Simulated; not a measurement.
Consider the redistribution: `OC[SiH2][SiH3]` + `N[SiH2]OBF` → `FBO[SiH2][SiH3]` + `N[SiH2]CO`.

Calculated with an electronic-structure code (gas phase, PBE0-D4/def2-TZVP geometries, no zero-point term in ΔE). CCSD(T)/CBS is the MP2 limit (def2-TZVPP, def2-QZVPP) plus CCSD(T) − MP2 in def2-TZVPP, frozen cores. DFT in def2-TZVPP. B3LYP here is the variant with VWN-RPA as its local correlation; programs differ in this. Each species was taken in one conformer, which may not be the lowest.

Question: Is it downhill or uphill in electronic energy at CCSD(T)/CBS, and by how much? (Estimate.)

Answer: The calculation gave: Uphill: ΔE = +18.8 kJ/mol.

Question: What do these levels give: PBE-D4, B3LYP, CCSD/def2-TZVPP, MP2/def2-QZVPP, SCS-MP2/def2-QZVPP, HF/CBS(def2)? (An estimate is asked.)

Answer: the program gave: PBE-D4 16.8, B3LYP 20.6, CCSD/def2-TZVPP 19.9, MP2/def2-QZVPP 19.3, SCS-MP2/def2-QZVPP 19.6, HF/CBS(def2) 24.1 kJ/mol.

Largest T1 diagnostic among the species: 0.013.

In def2-TZVPP, CCSD(T) changes the Hartree–Fock value by −4.2 kJ/mol (the triples alone add −0.6 kJ/mol) and MP2 changes it by −4.1 kJ/mol. The D4 term adds −3.8 kJ/mol with B3LYP and −2.0 kJ/mol with PBE0; it sums over pairs of atoms, weighted by their polarisabilities, and B3LYP, whose exchange is more repulsive, gets the larger term.

Wall-clock times of runs on species here (10 to 12 atoms): PBE-D4/def2-TZVPP single point (4 runs), 2.5 to 3.6 s each on 2 to 4 threads; PBE0-D4/def2-TZVP vibrational analysis, 3.1 min on 2 threads. They ran on Arm Neoverse N1 or Arm Neoverse V1. The hosts were shared, and the program was a development build.
